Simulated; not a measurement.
The numbers below are computed, except where a source is named.
Species: Md88+. Configuration: [Ne] 3p1 4p2 (not the ground configuration).

Code: a radial shooting solver on a logarithmic mesh with Libxc functionals. Model: scalar-relativistic Kohn-Sham, r2SCAN, spin-unpolarised, spherical densities, finite nucleus; meta-GGA in the generalised Kohn-Sham scheme; Fermi nuclear charge, rms radius 5.89 fm (estimated from 0.836 A^(1/3) + 0.57 fm).

Energy parts (eV):
total: -642808.42
kinetic: 845436.39
electron-nucleus: -1521464.19
Hartree: 39254.91
exchange-correlation: -6035.53

Orbitals (lengths in bohr, moments of r in powers of bohr; r(90%) holds 90 % of the orbital's charge):
\begin{tabular}{lrrr}
orbital & occ. & eigenvalue (eV) & r(90%) \\ \hline
1s & 2 & -155876.5 & 0.0221 \\
2s & 2 & -37481.29 & 0.0767 \\
2p & 6 & -31805.86 & 0.0765 \\
3s & 0 & -15139.32 & 0.175 \\
3p & 1 & -13513.72 & 0.183 \\
3d & 0 & -12586.07 & 0.167 \\
4p & 2 & -7389.089 & 0.332 \\
\end{tabular}

The highest occupied level is 4p at -7389.1 eV. The configuration is held as typed, so some empty levels lie below it. The density falls to 0.001 e/bohr^3 at r = 0.59 bohr. The electron density at the nucleus is 1.435e+07 e/bohr^3 (large components only). Summed over all electrons, <r^2> = 0.1635 bohr^2, which gives a Langevin (diamagnetic) susceptibility term of -0.129 x 10^-6 cm^3/mol.

Timing: the run behind this took 0.06 s of wall time on one thread (processor not recorded).
